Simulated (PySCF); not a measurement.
Identify the unknown among the candidates.

All candidates are C3H14Ge2OSi.

| technique | computed result |
| --- | --- |
| NMR, other nuclei | isotropic shieldings of nuclei other than C and H, by class: 308 (1 O), 424 (1 Si), 1265 (1 Ge), 1343 (1 Ge) ppm [GIAO B97-2/pcSseg-1] |
| Dipole | 2.01 D [CAM-B3LYP/def2-SVPD] |
| Triplet | lowest triplet excitation (Tamm–Dancoff): 6.53 eV [TDA CAM-B3LYP/def2-SVPD] |
| 13C NMR | chemical shifts (computed TMS as zero) by class: 1.2 (2 C), -4.9 (1 C) ppm [GIAO B97-2/pcSseg-1] |
| Valence photoelectron | vertical ionisation energy: 9.59 eV [ΔSCF CAM-B3LYP/def2-SVPD] |
| Rotational structure | rotational constants A, B, C: 1.492, 0.604, 0.497 GHz [PBE0-D3(BJ)/def2-SVP] |
| Polarisability | 125.5 au [CAM-B3LYP/def2-SVPD] |
| UV, strongest line | among the 10 lowest singlet transitions: S7 at 8.06 eV (154 nm, f = 0.276) [TDDFT CAM-B3LYP/def2-SVPD] |

Gas-phase values; electronic properties from PySCF, density fitting. Levels stand in brackets. One conformer (not necessarily the lowest) at the PBE0-D3(BJ)/def2-SVP geometry, without solvent, vibrations or thermal averaging. The calculation is non-relativistic and has no spin–orbit coupling, an omission that weighs most on germanium. NMR values are class means; diastereotopic atoms form classes of their own.

Task: Which candidate is it?
A. `CC(C)[O][GeH2][GeH2][SiH3]`
B. `CC(C)O[SiH2][GeH2][GeH3]`
C. `CC(C)[O][Ge@H]([SiH3])[GeH3]`
D. `[CH3][GeH]([CH3])[O][GeH2][CH2][SiH3]`

Result: D. It is `[CH3][GeH]([CH3])[O][GeH2][CH2][SiH3]`. Numbering: `[CH3:1][GeH:2]([CH3:3])[O:4][GeH2:5][CH2:6][SiH3:7]`. 3 carbons fall into 2 classes; from least to most shielded: sp3 carbon bound to germanium [C1/C3] (1.2 ppm, 2 C), sp3 carbon bound to silicon [C6] (-4.9 ppm). The other shieldings belong to: 308 ppm, oxygen bonded to 2 Ge [O4]; 424 ppm, SiH3 silicon [Si7]; 1265 ppm, germanium bonded to 2 C, O and H [Ge2]; 1343 ppm, germanium bonded to C, O and 2 H [Ge5]. The first electron is taken from the HOMO, whose largest Löwdin shares are 0.39 on the oxygen bonded to 2 Ge, 0.12 on an sp3 carbon bound to germanium, 0.12 on the sp3 carbon bound to silicon and 0.08 on the germanium bonded to C, O and 2 H. The optimised geometry has point group C1 and is an asymmetric top. NMR values of atoms bound to Ge lack the spin–orbit term that these neighbours bring.

The others, at the same levels:
- `CC(C)[O][Ge@H]([SiH3])[GeH3]` fails: it has 3 carbon classes against 2; its computed 13C shifts are 71.6 (1 C), 27.3 (1 C), 25.2 (1 C) ppm, vertical ionisation energy is 9.33 eV (against 9.59 eV) and lowest triplet excitation (Tamm–Dancoff) is 5.59 eV (against 6.53 eV).
- `CC(C)[O][GeH2][GeH2][SiH3]` fails: its computed 13C shifts are 72.2 (1 C), 25.7 (2 C) ppm, lowest triplet excitation (Tamm–Dancoff) is 5.70 eV (against 6.53 eV) and strongest line among the 10 lowest singlet transitions is S4 at 6.99 eV (177 nm, f = 0.205) (against S7 at 8.06 eV).
- `CC(C)O[SiH2][GeH2][GeH3]` fails: its computed 13C shifts are 70.9 (1 C), 25.3 (2 C) ppm, vertical ionisation energy is 9.42 eV (against 9.59 eV) and lowest triplet excitation (Tamm–Dancoff) is 5.63 eV (against 6.53 eV).

Each candidate is one conformer, not necessarily the lowest. The conformers computed, where there is a choice (atom-mapped SMILES and torsion angles):
- `[CH3:1][GeH:2]([CH3:3])[O:4][GeH2:5][CH2:6][SiH3:7]`: C1–Ge2–O4–Ge5 85°, Ge2–O4–Ge5–C6 89°, O4–Ge5–C6–Si7 28°
- `[CH3:1][CH:2]([CH3:3])[O:4][Ge@H:5]([SiH3:6])[GeH3:7]`: C1–C2–O4–Ge5 66°, C2–O4–Ge5–Si6 159°
- `[CH3:1][CH:2]([CH3:3])[O:4][GeH2:5][GeH2:6][SiH3:7]`: C1–C2–O4–Ge5 82°, C2–O4–Ge5–Ge6 174°, O4–Ge5–Ge6–Si7 2°
- `[CH3:1][CH:2]([CH3:3])[O:4][SiH2:5][GeH2:6][GeH3:7]`: C1–C2–O4–Si5 78°, C2–O4–Si5–Ge6 178°, O4–Si5–Ge6–Ge7 24°

Wall time of the runs with 21 atoms in the input: B97-2/pcSseg-1 NMR shielding (4 runs), 49 to 56 s each; PBE0-D3(BJ)/def2-SVP geometry optimisation, 9.3 min; TDDFT CAM-B3LYP/def2-SVPD (4 runs), 8.2 to 15 min each. They ran on one thread of Arm Neoverse V1 or Arm Neoverse V2. This isn't a like-for-like benchmark. The hosts were shared, so the times are rough.
